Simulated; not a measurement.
Reactions of `C[SiH](F)S`.

Computed with an electronic-structure code on PBE0-D4/def2-TZVP structures; ΔE is electronic, products minus reactants. CBS: MP2 limit from def2 TZ/QZ plus the TZ coupled-cluster correction, frozen cores. This one scheme is used for every species, atoms too. Functionals use def2-TZVPP. Open shells (•) are unrestricted, without spin–orbit coupling. For Se outer-core shells are correlated without core-valence functions, so the limit isn't a true one: a few kJ/mol of doubt a bond, and 10 to 20 or more in all where bonds break to atoms. Scalar relativity is left out up to krypton. Each species was taken in one conformer, which may not be the lowest.

```tsv
reaction	B2PLYP (kcal/mol)	revPBE-D4 (kcal/mol)	PBE-D4 (kcal/mol)	CCSD(T)/CBS(def2) (kcal/mol)
`C[SiH](F)S` + CH₃OH → `CO[SiH](C)F` + H₂S	-13.1	-9.1	-9.2	-12.3
`C[SiH](F)S` + H₂ → `C[SiH2]F` + H₂S	10.3	14.2	13.2	11.7
`C[SiH](F)S` + H• → `C[SiH](F)[S]`• + H₂	-16.5	-15.7	-13.6	-15.1
`C[SiH](F)S` + `C=C` → `C=C[SiH](C)S` + H–F	35.0	29.3	30.6	32.3
`C[SiH](F)S` + H₂S → `C[SiH](S)S` + H–F	20.8	14.9	16.0	18.1
`C[SiH](F)S` + HCl → `C[SiH](F)Cl` + H₂S	-10.8	-8.9	-9.0	-10.2
`C[SiH](F)S` + H₂Se → `C[SiH](F)[SeH]` + H₂S	-0.1	-0.1	-0.2	-0.8
`C[SiH](F)S` + BH₃ → `B[SiH](C)S` + H–F	41.3	34.1	34.6	38.6
```

Largest T1 diagnostic: 0.013, for `C[SiH](F)[S]`•.

Wall-clock times of runs on species here (2 to 13 atoms): revPBE-D4/def2-TZVPP single point (17 runs), 0.1 to 5.5 s each; PBE0-D4/def2-TZVP vibrational analysis (17 runs), 0.15 s to 6.3 min each. They ran on 2 to 4 threads of various AMD EPYC and Arm Neoverse processors (where recorded). Some hosts were shared, and the program was a development build.
